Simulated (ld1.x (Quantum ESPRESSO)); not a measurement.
# Pseudopotential generation for Sb: ultrasoft, LDA (PZ), scalar-relativistic.

ld1.x (Quantum ESPRESSO) 7.5 was run on this input:

```
&input
   title='Sb', zed=51., rel=1, dft='PZ', iswitch=3,
   config='[Kr] 4d10 5s2 5p2',
   nld=3, rlderiv=2.85, eminld=-5.0, emaxld=5.0, deld=0.02
 /
 &inputp
   pseudotype=3, tm=.true., lloc=-1, rcloc=2.35,
   nlcc=.true., rcore=0.75,
   file_pseudopw='Sb.UPF', file_wfcaegen='ae.wfc', file_wfcncgen='nc.wfc', file_beta='beta', file_chi='chi', file_wfcusgen='us.wfc'
 /
6
5S  1  0   2.00   0.00  1.65  1.90  0.0
5S  1  0   0.00  -0.45  1.65  1.90  0.0
5P  2  1   2.00   0.00  2.10  2.60  0.0
5P  2  1   0.00   0.40  2.10  2.60  0.0
4D  3  2  10.00   0.00  0.70  0.90  0.0
4D  3  2   0.00  -2.70  0.70  0.90  0.0
 &test
   configts(1)='4d10 5s2 5p2'
 /
```

Command:

```bash
ld1.x < Sb.in > Sb.out
```

The program printed (shortened: banner, matrices, multipoles, cross overlaps and the repeated all-electron block are left out):

```
Program LD1 v.7.5
     --------------------------- All-electron run ----------------------------

     Sb
     scalar relativistic calculation

     atomic number is 51.00
     dft =PZ   lsd =0 sic =0 latt =0  beta=0.20 tr2=1.0E-14
     Exchange-correlation= PZ
                           (   1   1   0   0   0   0   0)
     mesh =1243 r(mesh) =  98.80758 a.u. xmin = -7.00 dx = 0.01250
     1 Ry =  13.60569312 eV, c = 137.03599908

     n l     nl                  e(Ry)          e(Ha)          e(eV)
     1 0     1S 1( 2.00)     -2225.5015     -1112.7507    -30279.4898
     2 0     2S 1( 2.00)      -339.2617      -169.6308     -4615.8902
     2 1     2P 1( 6.00)      -304.8168      -152.4084     -4147.2434
     3 0     3S 1( 2.00)       -66.9826       -33.4913      -911.3451
     3 1     3P 1( 6.00)       -55.7534       -27.8767      -758.5641
     4 0     4S 1( 2.00)       -11.5442        -5.7721      -157.0667
     4 1     4P 1( 6.00)        -8.0975        -4.0488      -110.1726
     3 2     3D 1(10.00)       -38.5667       -19.2834      -524.7271
     4 2     4D 1(10.00)        -3.0938        -1.5469       -42.0930
     5 0     5S 1( 2.00)        -1.5403        -0.7702       -20.9569
     5 1     5P 1( 2.00)        -0.8992        -0.4496       -12.2340

     final scf error:  8.6E-15 reached in  33 iterations

     Etot =  -12951.307776 Ry,   -6475.653888 Ha, -176211.519146 eV

     Ekin =   13542.462092 Ry,    6771.231046 Ha,  184254.583349 eV
     Encl =  -31303.581356 Ry,  -15651.790678 Ha, -425906.921581 eV
     Eh   =    5138.470855 Ry,    2569.235428 Ha,   69912.457579 eV
     Exc  =    -328.659367 Ry,    -164.329684 Ha,   -4471.638493 eV

     normalization and overlap integrals

     s(1S/1S) =  1.000000  <r> =   0.0284  <r2> =    0.0011  r(max) =   0.0184
     s(2S/2S) =  1.000000  <r> =   0.1227  <r2> =    0.0178  r(max) =   0.1034
     s(2P/2P) =  1.000000  <r> =   0.1072  <r2> =    0.0140  r(max) =   0.0826
     s(3S/3S) =  1.000000  <r> =   0.3311  <r2> =    0.1253  r(max) =   0.2991
     s(3P/3P) =  1.000000  <r> =   0.3292  <r2> =    0.1257  r(max) =   0.2954
     s(4S/4S) =  1.000000  <r> =   0.7906  <r2> =    0.7074  r(max) =   0.7266
     s(4P/4P) =  1.000000  <r> =   0.8523  <r2> =    0.8299  r(max) =   0.7639
     s(3D/3D) =  1.000000  <r> =   0.3056  <r2> =    0.1108  r(max) =   0.2449
     s(4D/4D) =  1.000000  <r> =   1.0298  <r2> =    1.2532  r(max) =   0.8442
     s(5S/5S) =  1.000000  <r> =   2.1500  <r2> =    5.2301  r(max) =   1.8555
     s(5P/5P) =  1.000000  <r> =   2.6560  <r2> =    8.0520  r(max) =   2.2382

     ------------------------ End of All-electron run ------------------------

     --------------------- Generating US pseudopotential ---------------------

      Generating local potential from pseudized AE potential:
      Matching radius rcloc =   2.3500

      Local pseudo, rcloc= 2.324 Estimated cut-off energy=     4.40 Ry

      Computing core charge for nlcc:

       r > 0.75 : true rho core
       r < 0.75 : rho core = a sin(br)/r    a=  23.18  b=   2.95

      Integrated core pseudo-charge :  10.59

      Wfc   5S  rcut= 1.638  Using Troullier-Martins method
      Wfc-us  5S rcutus= 1.903  Estimated cut-off energy=    12.38 Ry

      Wfc   5S  rcut= 1.638  Using Troullier-Martins method
      Wfc-us  5S rcutus= 1.903  Estimated cut-off energy=    14.04 Ry

      Wfc   5P  rcut= 2.103  Using Troullier-Martins method
      Wfc-us  5P rcutus= 2.568  Estimated cut-off energy=    11.69 Ry

      Wfc   5P  rcut= 2.103  Using Troullier-Martins method
      Wfc-us  5P rcutus= 2.568  Estimated cut-off energy=    15.60 Ry

      Wfc   4D  rcut= 0.700  Using Troullier-Martins method
      Wfc-us  4D rcutus= 0.899  Estimated cut-off energy=   138.44 Ry

      Wfc   4D  rcut= 0.700  Using Troullier-Martins method
      Wfc-us  4D rcutus= 0.899  Estimated cut-off energy=   139.17 Ry

     ------------------- End of pseudopotential generation -------------------

     Computing logarithmic derivative in   2.85606
     Computing logarithmic derivative in   2.85606
     Computing the partial wave expansion
     R is outside the sphere for l=    0 j= 0.00
     R is outside the sphere for l=    0 j= 0.00
     R is outside the sphere for l=    1 j= 0.00
     R is outside the sphere for l=    1 j= 0.00
     R is outside the sphere for l=    2 j= 0.00
     R is outside the sphere for l=    2 j= 0.00

     ---------------------- Testing the pseudopotential ----------------------

     Sb
     scalar relativistic calculation

     atomic number is 51.00   valence charge is 15.00
     dft =PZ   lsd =0 sic =0 latt =0  beta=0.20 tr2=1.0E-14
     mesh =1243 r(mesh) =  98.80758 xmin = -7.00 dx = 0.01250

     n l     nl             e AE (Ry)        e PS (Ry)    De AE-PS (Ry)
     3 2     4D   1(10.00)       -3.09378       -3.09378       -0.00000
     1 0     5S   1( 2.00)       -1.54031       -1.54031        0.00000
     2 1     5P   1( 2.00)       -0.89919       -0.89919        0.00000

     eps = 2.9E-15  iter =  3

     Etot =  -12951.307776 Ry,   -6475.653888 Ha, -176211.519146 eV
     Etotps =  -183.547397 Ry,     -91.773699 Ha,   -2497.289564 eV

     Ekin =     123.019166 Ry,      61.509583 Ha,    1673.761026 eV
     Encl =    -300.897561 Ry,    -150.448780 Ha,   -4093.919874 eV
     Ehrt =     130.198863 Ry,      65.099431 Ha,    1771.445774 eV
     Ecxc =     -45.186480 Ry,     -22.593240 Ha,    -614.793379 eV
     (Ecc =     -20.489302 Ry,     -10.244651 Ha,    -278.771151 eV)
     Epseu=     -90.681386 Ry,     -45.340693 Ha,   -1233.783111 eV

     ---------------------- End of pseudopotential test ----------------------
```

Generation and configuration tests took about 3.2 s on one core of a shared server CPU.

Transferability test of the new file with ld1.x, input:

```
&input
   title='Sb', zed=51., rel=1, dft='PZ', iswitch=2,
   config='[Kr] 4d10 5s2 5p2'
 /
 &test
   file_pseudo='Sb.UPF', nconf=10,
   configts(1)='4d10 5s2 5p2',
   configts(2)='4d10 5s2 5p3',
   configts(3)='4d10 5s2 5p1',
   configts(4)='4d10 5s2 5p0',
   configts(5)='4d10 5s1 5p0',
   configts(6)='4d9 5s2 5p4',
   configts(7)='4d9 5s2 5p3',
   configts(8)='4d10 5s2 5p2.5',
   configts(9)='4d10 5s2 5p2', lsdts(9)=1,
   configts(10)='4d10 5s2 5p3', lsdts(10)=1
 /
```

```bash
ld1.x < Sb.test.in > Sb.test.out
```

Pseudopotential blocks of its output, shortened (energy terms left out; the distinct warnings before each block abridged to one line each):

```
     ---------------------- Testing the pseudopotential ----------------------

     n l     nl             e AE (Ry)        e PS (Ry)    De AE-PS (Ry)
     3 2     4D   1(10.00)       -3.09378       -3.09378       -0.00000
     1 0     5S   1( 2.00)       -1.54031       -1.54031        0.00000
     2 1     5P   1( 2.00)       -0.89919       -0.89919        0.00000

     eps = 2.9E-15  iter =  3

     Etot =  -12951.307776 Ry,   -6475.653888 Ha, -176211.519144 eV
     Etotps =  -183.547398 Ry,     -91.773699 Ha,   -2497.289565 eV

     ---------------------- End of pseudopotential test ----------------------

          ---------------------- Testing the pseudopotential ----------------------

     n l     nl             e AE (Ry)        e PS (Ry)    De AE-PS (Ry)
     3 2     4D   1(10.00)       -2.46603       -2.46931        0.00329
     1 0     5S   1( 2.00)       -0.96200       -0.96208        0.00008
     2 1     5P   1( 3.00)       -0.36739       -0.36739        0.00000

     eps = 3.5E-15  iter = 10

     Etot =  -12951.934048 Ry,   -6475.967024 Ha, -176220.040001 eV
     Etotps =  -184.173826 Ry,     -92.086913 Ha,   -2505.812552 eV
     dEtot_ae =      -0.626271 Ry
     dEtot_ps =      -0.626428 Ry,   Delta E=       0.000157 Ry

     ---------------------- End of pseudopotential test ----------------------

          ---------------------- Testing the pseudopotential ----------------------

     n l     nl             e AE (Ry)        e PS (Ry)    De AE-PS (Ry)
     3 2     4D   1(10.00)       -3.82080       -3.81521       -0.00559  !
     1 0     5S   1( 2.00)       -2.19172       -2.19167       -0.00006
     2 1     5P   1( 1.00)       -1.50031       -1.50036        0.00005

     eps = 9.7E-15  iter = 10

     Etot =  -12950.113182 Ry,   -6475.056591 Ha, -176195.265860 eV
     Etotps =  -182.352485 Ry,     -91.176242 Ha,   -2481.031950 eV
     dEtot_ae =       1.194594 Ry
     dEtot_ps =       1.194913 Ry,   Delta E=      -0.000318 Ry

     ---------------------- End of pseudopotential test ----------------------

          ---------------------- Testing the pseudopotential ----------------------

     n l     nl             e AE (Ry)        e PS (Ry)    De AE-PS (Ry)
     3 2     4D   1(10.00)       -4.62625       -4.61262       -0.01363  !
     1 0     5S   1( 2.00)       -2.89570       -2.89562       -0.00008
     2 1     5P   1( 0.00)       -2.15062       -2.15078        0.00016

     eps = 7.5E-15  iter =  8

     Etot =  -12948.291508 Ry,   -6474.145754 Ha, -176170.480725 eV
     Etotps =  -180.530244 Ry,     -90.265122 Ha,   -2456.239093 eV
     dEtot_ae =       3.016268 Ry
     dEtot_ps =       3.017154 Ry,   Delta E=      -0.000886 Ry

     ---------------------- End of pseudopotential test ----------------------

          Warning: n=3, l=2 expected 0 nodes, found 1
     ---------------------- Testing the pseudopotential ----------------------

     n l     nl             e AE (Ry)        e PS (Ry)    De AE-PS (Ry)
     3 2     4D   1(10.00)       -5.59142       -5.57296       -0.01846  !
     1 0     5S   1( 1.00)       -3.69799       -3.69864        0.00065
     2 1     5P   1( 0.00)       -2.89061       -2.89096        0.00036

     eps = 3.8E-15  iter =  7

     Etot =  -12944.997608 Ry,   -6472.498804 Ha, -176125.664938 eV
     Etotps =  -177.235469 Ry,     -88.617735 Ha,   -2411.411406 eV
     dEtot_ae =       6.310168 Ry
     dEtot_ps =       6.311928 Ry,   Delta E=      -0.001760 Ry

     ---------------------- End of pseudopotential test ----------------------

          ---------------------- Testing the pseudopotential ----------------------

     n l     nl             e AE (Ry)        e PS (Ry)    De AE-PS (Ry)
     3 2     4D   1( 9.00)       -2.90557       -2.95444        0.04886  !
     1 0     5S   1( 2.00)       -1.09854       -1.10034        0.00179
     2 1     5P   1( 4.00)       -0.44501       -0.44276       -0.00225

     eps = 5.2E-15  iter = 15

     Etot =  -12949.655271 Ry,   -6474.827636 Ha, -176189.035668 eV
     Etotps =  -181.868112 Ry,     -90.934056 Ha,   -2474.441722 eV
     dEtot_ae =       1.652505 Ry
     dEtot_ps =       1.679285 Ry,   Delta E=      -0.026780 Ry

     ---------------------- End of pseudopotential test ----------------------

          ---------------------- Testing the pseudopotential ----------------------

     n l     nl             e AE (Ry)        e PS (Ry)    De AE-PS (Ry)
     3 2     4D   1( 9.00)       -3.55922       -3.60285        0.04363  !
     1 0     5S   1( 2.00)       -1.70329       -1.70327       -0.00002
     2 1     5P   1( 3.00)       -1.00739       -1.00311       -0.00428

     eps = 1.8E-15  iter = 18

     Etot =  -12948.935561 Ry,   -6474.467781 Ha, -176179.243519 eV
     Etotps =  -181.151482 Ry,     -90.575741 Ha,   -2464.691478 eV
     dEtot_ae =       2.372215 Ry
     dEtot_ps =       2.395915 Ry,   Delta E=      -0.023700 Ry

     ---------------------- End of pseudopotential test ----------------------

          ---------------------- Testing the pseudopotential ----------------------

     n l     nl             e AE (Ry)        e PS (Ry)    De AE-PS (Ry)
     3 2     4D   1(10.00)       -2.76559       -2.76751        0.00192
     1 0     5S   1( 2.00)       -1.24024       -1.24028        0.00004
     2 1     5P   1( 2.50)       -0.62301       -0.62301       -0.00000

     eps = 7.6E-15  iter =  9

     Etot =  -12951.687450 Ry,   -6475.843725 Ha, -176216.684864 eV
     Etotps =  -183.927175 Ry,     -91.963588 Ha,   -2502.456704 eV
     dEtot_ae =      -0.379673 Ry
     dEtot_ps =      -0.379778 Ry,   Delta E=       0.000104 Ry

     ---------------------- End of pseudopotential test ----------------------

          ---------------------- Testing the pseudopotential ----------------------

     n l     nl             e AE (Ry)        e PS (Ry)    De AE-PS (Ry)
     3 2     4D   1( 5.00)       -3.09565       -3.09562       -0.00003
     1 0     5S   1( 1.00)       -1.57409       -1.57446        0.00037
     2 1     5P   1( 2.00)       -0.93426       -0.93454        0.00028
     3 2     4D   2( 5.00)       -3.07879       -3.07879       -0.00000
     1 0     5S   2( 1.00)       -1.48844       -1.48776       -0.00068
     2 1     5P   2( 0.00)       -0.84484       -0.84433       -0.00051

     eps = 7.8E-16  iter =  9

     Etot =  -12951.351223 Ry,   -6475.675612 Ha, -176212.110275 eV
     Etotps =  -183.591258 Ry,     -91.795629 Ha,   -2497.886316 eV
     dEtot_ae =      -0.043447 Ry
     dEtot_ps =      -0.043860 Ry,   Delta E=       0.000413 Ry

     ---------------------- End of pseudopotential test ----------------------

          ---------------------- Testing the pseudopotential ----------------------

     n l     nl             e AE (Ry)        e PS (Ry)    De AE-PS (Ry)
     3 2     4D   1( 5.00)       -2.45980       -2.46297        0.00317
     1 0     5S   1( 1.00)       -0.99735       -0.99774        0.00039
     2 1     5P   1( 3.00)       -0.40429       -0.40448        0.00019
     3 2     4D   2( 5.00)       -2.43884       -2.44211        0.00328
     1 0     5S   2( 1.00)       -0.88786       -0.88697       -0.00090
     2 1     5P   2( 0.00)       -0.29253       -0.29188       -0.00065

     eps = 3.8E-15  iter = 12

     Etot =  -12952.014311 Ry,   -6476.007156 Ha, -176221.132047 eV
     Etotps =  -184.254758 Ry,     -92.127379 Ha,   -2506.913695 eV
     dEtot_ae =      -0.706535 Ry
     dEtot_ps =      -0.707361 Ry,   Delta E=       0.000825 Ry

     ---------------------- End of pseudopotential test ----------------------
```
